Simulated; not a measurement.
Two isomers of C2H6O2Si2: A = `O[Si]1([SiH3])C=CO1`, B = `O=CC1([SiH3])O[SiH2]1`.

Isolated molecules relaxed with PBE0-D4/def2-TZVP; ΔE leaves out vibrations. CCSD(T)/CBS is the MP2 limit (def2-TZVPP, def2-QZVPP) plus CCSD(T) − MP2 in def2-TZVPP, frozen cores. Functionals use def2-TZVPP. B3LYP here is the variant with VWN-RPA as its local correlation; programs differ in this. Each species was taken in one conformer, which may not be the lowest.

A:

Z-matrix (Å, degrees):
```
Si
Si 1 2.333
C 1 1.835 2 119.8
O 1 1.724 2 111.3 3 88.3
O 1 1.633 2 107.2 3 -146.1
C 1 2.145 2 121.0 3 44.9
H 2 1.487 1 110.8 3 -161.7
H 2 1.487 1 109.8 3 77.8
H 2 1.486 1 108.7 3 -41.3
H 3 1.077 1 147.4 2 -63.9
H 5 0.960 1 117.4 2 177.3
H 6 1.088 1 167.7 2 51.3
```

B:

```xyz
12

O     0.559   -0.123    2.407
C     0.909    0.373    1.366
C     0.171    0.219    0.101
Si   -1.687   -0.079    0.216
O     0.623    1.157   -0.962
Si    1.113   -0.372   -1.354
H     1.826    0.999    1.290
H    -2.343    1.036    0.943
H    -1.951   -1.368    0.897
H    -2.199   -0.138   -1.178
H     2.561   -0.644   -1.267
H     0.418   -1.061   -2.458
```

(1) Which isomer does CCSD(T)/CBS put lower? Give the gap. (Estimate.)

(2) Give E(B) − E(A) in kJ/mol with HF/def2-TZVPP, MP2/def2-TZVPP, B3LYP, B3LYP-D4, CCSD/def2-TZVPP, PBE0-D4, CCSD(T)/def2-TZVPP. (Best estimate.)

Largest T1 diagnostic: 0.016.

## Answers

(1) Computed: A, by 217.5 kJ/mol.

(2) The program gave: HF/def2-TZVPP 217.4, MP2/def2-TZVPP 214.2, B3LYP 204.3, B3LYP-D4 201.6, CCSD/def2-TZVPP 215.1, PBE0-D4 214.4, CCSD(T)/def2-TZVPP 211.7. None reverses the order clearly.

In def2-TZVPP, CCSD(T) changes the Hartree–Fock value by −5.8 kJ/mol (the triples alone add −3.5 kJ/mol) and MP2 changes it by −3.2 kJ/mol. From PBE to PBE0 (25 % exact exchange), in def2-TZVPP and without D4, E(B) − E(A) moves by +14.6 kJ/mol.

Wall times of runs on species here (12 atoms): PBE0-D4/def2-TZVPP single point (2 runs), 4.4 to 5.5 s each; B3LYP-D4/def2-TZVPP single point (2 runs), 7.5 to 9 s each; MP2/def2-QZVPP single point (2 runs), 32 to 54 s each; PBE0-D4/def2-TZVP relaxation (2 runs), 51 to 76 s each; CCSD(T)/def2-TZVPP single point (2 runs), 5.3 to 7.3 min each. They ran on 4 threads of Arm Neoverse V1. The hosts were shared with other jobs. The program was a development build.
